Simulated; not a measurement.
The americium ion Am43+, 52 electrons, occupied as [Kr] 4d10 4f6.

Calculated with a radial shooting solver on a logarithmic mesh with Libxc functionals: non-relativistic Kohn-Sham, TPSS, spin-polarised, spherical densities, point nucleus; open shells are filled with parallel spins first (spin-orbit coupling, left out, can overturn this in heavy ions); meta-GGA in the generalised Kohn-Sham scheme; relativity is left out, which matters for an element this heavy.

Energy parts (eV):
| part | energy |
|---|---|
| total | -723764.44 |
| kinetic | 723677.33 |
| electron-nucleus | -1620082.33 |
| Hartree | 183156.30 |
| exchange-correlation | -10515.74 |

Orbitals (lengths in bohr, moments of r in powers of bohr; r(90%) holds 90 % of the orbital's charge):
| orbital | occ. | eigenvalue (eV) | <1/r> | r(90%) |
|---|---|---|---|---|
| 1s up | 1 | -109204.2 | 94.46 | 0.0283 |
| 1s down | 1 | -109204.2 | 94.46 | 0.0283 |
| 2s up | 1 | -20513.48 | 22.43 | 0.102 |
| 2s down | 1 | -20513.04 | 22.43 | 0.102 |
| 2p up | 3 | -19920.34 | 22.47 | 0.0903 |
| 2p down | 3 | -19920.06 | 22.47 | 0.0903 |
| 3s up | 1 | -6504.346 | 8.915 | 0.239 |
| 3s down | 1 | -6491.868 | 8.929 | 0.238 |
| 3p up | 3 | -6216.843 | 8.875 | 0.231 |
| 3p down | 3 | -6205.556 | 8.888 | 0.231 |
| 3d up | 5 | -5683.717 | 8.815 | 0.207 |
| 3d down | 5 | -5675.542 | 8.826 | 0.206 |
| 4s up | 1 | -2790.458 | 4.293 | 0.470 |
| 4s down | 1 | -2778.924 | 4.280 | 0.471 |
| 4p up | 3 | -2655.935 | 4.233 | 0.470 |
| 4p down | 3 | -2643.977 | 4.219 | 0.471 |
| 4d up | 5 | -2409.976 | 4.121 | 0.465 |
| 4d down | 5 | -2396.757 | 4.105 | 0.466 |
| 4f up | 6 | -2085.603 | 3.947 | 0.438 |
| 4f down | 0 | -2069.054 | 3.936 | 0.440 |

The highest occupied level is 4f up at -2085.6 eV. Virial ratio -V/T = 2.00012. The electron density at the nucleus is 6.192e+05 e/bohr^3. For comparison, the ionisation energy in NIST's Atomic Spectra Database is 2070 eV (theoretical). In exact Kohn-Sham theory the highest level is minus the ionisation energy; the functional's error, spin-orbit coupling or QED terms that a run lacks, the filling of open shells and the uncertainty of a tabulated value can all part the two.

The calculation behind this took 0.16 s on one thread (processor not recorded).
